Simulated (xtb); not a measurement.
C4H11As, charge -1, doublet, at the geometry of the source list (a state made from the parent by changing its charge; the spin is typed, not shown lowest); GFN1-xTB (xtb).

The xtb input:
```
$ xtb mol.xyz --gfn 1 --chrg -1 --uhf 1 --json

# file mol.xyz
16

C     -0.08740000     1.16880000     0.76160000
C      0.00820000    -0.09490000    -0.08360000
C     -0.10500000    -1.32450000     0.81330000
C     -1.10940000    -0.10710000    -1.12230000
As     1.77300000    -0.19690000    -1.06620000
H     -1.03760000     1.20090000     1.29690000
H     -0.02260000     2.05890000     0.13380000
H      0.71770000     1.20280000     1.49660000
H     -0.02570000    -2.24060000     0.22260000
H     -1.05540000    -1.33510000     1.34390000
H      0.69840000    -1.32720000     1.55240000
H     -1.06060000    -1.01630000    -1.72710000
H     -1.01950000     0.75420000    -1.78950000
H     -2.08880000    -0.06700000    -0.64170000
H      1.81890000     1.27520000    -1.36110000
H      2.59580000     0.04890000     0.17040000
```

Question: What does xtb print? Leave out banner, timings and long lists.

Answer: 
```
   ID    Z sym.   atoms
    1    6 C      1-4
    2   33 As     5
    3    1 H      6-16

           -------------------------------------------------
          |                Calculation Setup                |
           -------------------------------------------------

           -------------------------------------------------
          |                 G F N 1 - x T B                 |
           -------------------------------------------------

          ...................................................
          :                      SETUP                      :
          :.................................................:
          :  # basis functions                  48          :
          :  # atomic orbitals                  47          :
          :  # shells                           33          :
          :  # electrons                        33          :
          :  # halogen bonds                     0          :
          :  max. iterations                   250          :
          :  Hamiltonian                  GFN1-xTB          :
          :  restarted?                      false          :
          :  GBSA solvation                  false          :
          :  PC potential                    false          :
          :  electronic temp.          300.0000000     K    :
          :  accuracy                    1.0000000          :
          :  -> integral cutoff          0.2500000E+02      :
          :  -> integral neglect         0.1000000E-07      :
          :  -> SCF convergence          0.1000000E-05 Eh   :
          :  -> wf. convergence          0.2000000E-04 e    :
          :  Broyden damping             0.4000000          :
          :  net charge                         -1          :
          :  unpaired electrons                  1          :
          ...................................................

 iter      E             dE          RMSdq      gap      omega  full diag
   1    -16.7942219 -0.167942E+02  0.735E+00    0.34       0.0  T
   2    -16.5806222  0.213600E+00  0.523E+00    0.18       1.0  T
   3    -16.0875792  0.493043E+00  0.500E+00    0.35       1.0  T
   4    -16.9925195 -0.904940E+00  0.103E+00    0.50       1.0  T
   5    -17.0367835 -0.442640E-01  0.438E-01    0.39       1.0  T
   6    -17.0421659 -0.538234E-02  0.140E-01    0.41       1.0  T
   7    -17.0423281 -0.162202E-03  0.663E-02    0.43       1.0  T
   8    -17.0423837 -0.555999E-04  0.322E-02    0.43       1.0  T
   9    -17.0424116 -0.279703E-04  0.531E-03    0.43       4.7  T
  10    -17.0424122 -0.526893E-06  0.138E-03    0.43      18.1  T
  11    -17.0424122 -0.313829E-07  0.369E-04    0.43      67.7  T
  12    -17.0424122 -0.855746E-09  0.120E-04    0.43     208.4  T
  13    -17.0424122 -0.212555E-09  0.329E-05    0.43     760.8  T

   *** convergence criteria satisfied after 13 iterations ***

         :::::::::::::::::::::::::::::::::::::::::::::::::::::
         ::                     SUMMARY                     ::
         :::::::::::::::::::::::::::::::::::::::::::::::::::::
         :: total energy             -16.849170454950 Eh    ::
         :: gradient norm              0.071339303117 Eh/a0 ::
         :: HOMO-LUMO gap              0.425037008332 eV    ::
         ::.................................................::
         :: SCC energy               -17.042412188304 Eh    ::
         :: -> electrostatic           0.096250013623 Eh    ::
         :: repulsion energy           0.199866927525 Eh    ::
         :: dispersion energy         -0.006625194170 Eh    ::
         :: halogen bond corr.         0.000000000000 Eh    ::
         :: add. restraining           0.000000000000 Eh    ::
         :: total charge              -1.000000000000 e     ::
         :::::::::::::::::::::::::::::::::::::::::::::::::::::

           -------------------------------------------------
          |                Property Printout                |
[...]
        17        0.9997            0.0243487               0.6626 (HOMO)
        18        0.0003            0.0399685               1.0876 (LUMO)
        19                          0.0698364               1.9003
        20                          0.0759048               2.0655
        21                          0.0803696               2.1870
        22                          0.1059503               2.8831
        23                          0.1209089               3.2901
        24                          0.1235810               3.3628
        25                          0.1356619               3.6915
        26                          0.1432276               3.8974
        27                          0.1444914               3.9318
        28                          0.1513926               4.1196
       ...                                ...                  ...
        47                          1.1233779              30.5687
      -------------------------------------------------------------
                  HL-Gap            0.0156198 Eh            0.4250 eV
             Fermi-level           -0.0213772 Eh           -0.5817 eV

  Mulliken/CM5 charges         n(s)   n(p)   n(d)
     1C    -0.07606 -0.22286   1.014  3.062  0.000
     2C    -0.07954 -0.10455   1.113  2.966  0.000
     3C    -0.07550 -0.22146   1.020  3.055  0.000
     4C    -0.07493 -0.22020   1.022  3.053  0.000
     5As   -0.01949 -0.16024   1.786  2.989  0.244
     6H    -0.03655  0.01621   1.037  0.000  0.000
     7H    -0.03259  0.02047   1.033  0.000  0.000
     8H    -0.03127  0.02188   1.031  0.000  0.000
     9H    -0.06132 -0.00816   1.061  0.000  0.000
    10H    -0.04032  0.01267   1.040  0.000  0.000
    11H    -0.04567  0.00759   1.046  0.000  0.000
    12H    -0.06398 -0.01084   1.064  0.000  0.000
    13H    -0.05017  0.00288   1.050  0.000  0.000
    14H    -0.04144  0.01118   1.041  0.000  0.000
    15H    -0.13498 -0.07139   1.135  0.000  0.000
    16H    -0.13619 -0.07318   1.136  0.000  0.000

Wiberg/Mayer (AO) data.
largest (>0.10) Wiberg bond orders for each atom

 ---------------------------------------------------------------------------
     #   Z sym  total        # sym  WBO       # sym  WBO       # sym  WBO
 ---------------------------------------------------------------------------
     1   6 C    3.993 --     2 C    1.022     8 H    0.983     7 H    0.983
                             6 H    0.982
     2   6 C    3.917 --     4 C    1.024     3 C    1.024     1 C    1.022
                             5 As   0.782
     3   6 C    3.994 --     2 C    1.024    10 H    0.982    11 H    0.981
                             9 H    0.979
     4   6 C    3.994 --     2 C    1.024    14 H    0.982    13 H    0.980
                            12 H    0.979
     5  33 As   3.018 --    15 H    0.958    16 H    0.958     2 C    0.782
     6   1 H    1.048 --     1 C    0.982
     7   1 H    1.054 --     1 C    0.983
     8   1 H    1.051 --     1 C    0.983
     9   1 H    1.100 --     3 C    0.979
    10   1 H    1.058 --     3 C    0.982
    11   1 H    1.074 --     3 C    0.981
    12   1 H    1.106 --     4 C    0.979
    13   1 H    1.079 --     4 C    0.980
    14   1 H    1.059 --     4 C    0.982
    15   1 H    0.994 --     5 As   0.958
    16   1 H    0.993 --     5 As   0.958
 ---------------------------------------------------------------------------

Topologies differ in total number of bonds
Writing topology from bond orders to xtbtopo.mol

 dipole moment from electron density (au)
     X       Y       Z
  -1.9463   0.4008   1.3081  total (Debye):    6.047

           -------------------------------------------------
          | TOTAL ENERGY              -16.849170454950 Eh   |
          | GRADIENT NORM               0.071339303117 Eh/α |
          | HOMO-LUMO GAP               0.425037008332 eV   |
           -------------------------------------------------

normal termination of xtb
```
